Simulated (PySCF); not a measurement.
C3H2F2O, SMILES FC1(F)C=CO1.

Geometry: B3LYP-D3(BJ)/def2-SVP.

These are PySCF with TDA-ωB97X/def2-SVPD values and carry that method's errors.

Vertical excitations. The molecule is in vacuum. State labels are in the subgroup Cs.

| state | symmetry | energy (eV) | λ (nm) | f | main pairs |
|---|---|---|---|---|---|
| S1 | A' | 6.34 | 195 | 0.137 | HOMO→LUMO 92 % |
| S2 | A" | 7.83 | 158 | 0.026 | HOMO→LUMO+1 83 % |
| S3 | A" | 8.01 | 155 | 0.002 | HOMO−1→LUMO 26 %, HOMO→LUMO+3 25 %, HOMO→LUMO+4 14 %, HOMO→LUMO+2 12 % |
| S4 | A" | 8.16 | 152 | 0.001 | HOMO−1→LUMO 70 %, HOMO→LUMO+3 11 % |
| S5 | A" | 8.43 | 147 | 0.026 | HOMO→LUMO+2 58 %, HOMO→LUMO+3 22 % |
| S6 | A" | 8.90 | 139 | 0.000 | HOMO−3→LUMO 90 % |
| S7 | A" | 9.16 | 135 | 0.003 | HOMO→LUMO+4 51 %, HOMO→LUMO+3 25 % |
| S8 | A" | 9.83 | 126 | 0.001 | HOMO→LUMO+7 58 %, HOMO→LUMO+9 24 % |
| S9 | A' | 9.86 | 126 | 0.054 | HOMO→LUMO+5 76 %, HOMO→LUMO+8 17 % |
| S10 | A" | 10.08 | 123 | 0.048 | HOMO→LUMO+6 60 % |
| T1 | A' | 3.77 | 329 | 0 | HOMO→LUMO 95 % |
| T2 | A" | 7.70 | 161 | 0 | HOMO→LUMO+3 30 %, HOMO−1→LUMO 22 %, HOMO→LUMO+4 15 %, HOMO→LUMO+2 13 % |
| T3 | A" | 7.77 | 160 | 0 | HOMO−1→LUMO 71 % |
| T4 | A" | 7.85 | 158 | 0 | HOMO→LUMO+1 81 % |
Triplets are in the Tamm–Dancoff approximation.
